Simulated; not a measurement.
Results of a calculation; reference values are marked as such.
All-electron atom: the polonium ion Po4+ in [Kr] 4d10 4f14 5s2 5p5 5d10 6s2 5f1 (not the ground configuration).

Code: a radial shooting solver on a logarithmic mesh with Libxc functionals. Model: non-relativistic Kohn-Sham, PBEsol, spin-unpolarised, spherical densities, point nucleus; relativity is left out, which matters for an element this heavy.

Energy parts (eV):
total: -562405.22
kinetic: 562269.55
electron-nucleus: -1333821.77
Hartree: 219227.64
exchange-correlation: -10080.64

Orbitals (lengths in bohr, moments of r in powers of bohr; r(max) is where P^2 peaks):
orbital  occ.  eigenvalue (eV)       <r^4>      <r>   <1/r>   r(max)
1s          2        -83103.17   4.738e-07  0.01802   83.43  0.01196
2s          2        -14129.43  0.00007537  0.07569   19.70  0.06489
2p          6        -13623.34  0.00004699  0.06390   19.74  0.05027
3s          2        -3445.684    0.002506   0.1900   7.681   0.1765
3p          6        -3203.202    0.002198   0.1806   7.641   0.1657
3d         10        -2750.069    0.001437   0.1572   7.581   0.1298
4s          2        -823.1163     0.05270   0.4132   3.404   0.3902
4p          6        -715.5258     0.05568   0.4150   3.322   0.3882
4d         10        -516.3061     0.06228   0.4170   3.153   0.3781
4f         14        -244.7446     0.08134   0.4197   2.862   0.3300
5s          2        -183.4767       1.143   0.8960   1.495   0.8352
5p          5        -145.7307       1.497   0.9507   1.396   0.8726
5d         10         -82.6959       3.191    1.120   1.165   0.9799
5f          1         -24.3201       53.97    2.142  0.6001    1.667
6s          2         -50.5804       29.41    2.030  0.6299    1.874
6p          0         -40.5840       46.44    2.268  0.5606    2.078
6d          0         -25.9571       136.1    2.951  0.4294    2.680
6f          0         -13.1120        1137    4.948  0.2826    4.875
7s          0         -22.4851       415.7    3.982  0.3233    3.891

The highest occupied level is 5f at -24.320 eV. The configuration is held as typed, so some empty levels lie below it. The density falls to 0.001 e/bohr^3 at r = 3.68 bohr. Virial ratio -V/T = 2.00024. The electron density at the nucleus is 4.262e+05 e/bohr^3.

The calculation behind this took 0.14 s (wall time) on one thread (processor not recorded).
